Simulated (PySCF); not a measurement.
## How methods differ on the ionisation energy of Po

Po [Xe] 4f14 5d10 6s2 6p4 [6p1/2^2 6p3/2^2, M_J = 2] → Po+ [Xe] 4f14 5d10 6s2 6p3 [6p1/2^2 6p3/2^1, M_J = 3/2], as a difference of total energies. Calculation: PySCF 2.14, in x2c-SVPall-2c with one added diffuse shell each of s, p type (8s12p7d2f, 93 functions); the two-component X2C-1e Hamiltonian. Correlated levels: [Kr] 4d10 4f14 frozen; the 22 highest virtual spinors dropped. "Screened" scales the spin-orbit matrix elements by Boettger's factors to mimic the two-electron term; Breit and QED terms are absent.

Task: Order these methods by the ionisation energy they give, lowest first.
A. GHF (spin-free)
B. GMP2 (screened spin-orbit)
C. GHF (screened spin-orbit)
D. GMP2 (spin-free)

Result: A (7.206 eV), C (7.590 eV), D (7.752 eV), B (8.033 eV).

The spin-free rows relax to the high-spin LS determinant and lack the spin-orbit shift.

Errors of the correlated levels include the incompleteness of this basis and the frozen core.

The labels give the starting determinants; with spin-orbit coupling the two ends relaxed to ⟨J²⟩ = 6.02, ⟨L²⟩ = 2.98, ⟨S²⟩ = 1.88 and ⟨J²⟩ = 3.77, ⟨L²⟩ = 1.16, ⟨S²⟩ = 2.87.

For comparison: 8.418 eV (measured; NIST Atomic Spectra Database, ionization energies).
